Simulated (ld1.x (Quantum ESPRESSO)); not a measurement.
## Building the ultrasoft potential for indium (BLYP, scalar-relativistic).

In, ultrasoft, made with ld1.x (Quantum ESPRESSO) 7.5 (BLYP, scalar-relativistic). Core [Kr] 4d10, reference 5s1.5 5p0 (charge +1.5). Waves: 5s (bound): rcut 1.60, rcutus 2.15 bohr; 5s channel at -0.15 Ry: rcut 1.60, rcutus 2.15 bohr; 5p (bound, empty): rcut 2.15, rcutus 2.25 bohr; 5p channel at 3.85 Ry: rcut 2.15, rcutus 2.25 bohr. Local part: all-electron potential smoothed inside 1.80 bohr (lloc = -2). Core correction: Bessel-smoothed model core inside 1.90 bohr. Augmentation charge: PSQ, inside the norm-conserving radii.

All-electron outer shells of the reference configuration (BLYP, scalar-relativistic, ld1.x):

```tsv
shell	level (eV)	outermost node (bohr)	outermost maximum (bohr)
5s	-19.30	1.02	2.08
5p	-12.33	1.13	2.54
```

(1) Does the generator finish with these settings?

Answers

(1) No. ld1.x (Quantum ESPRESSO) 7.5 stopped with "chargeps: negative rho": the spherical valence density built from the smooth waves and the augmentation charge turned negative at some radius.

Run time: the run behind this lasted 0.16 s of wall time on one thread (processor not recorded).
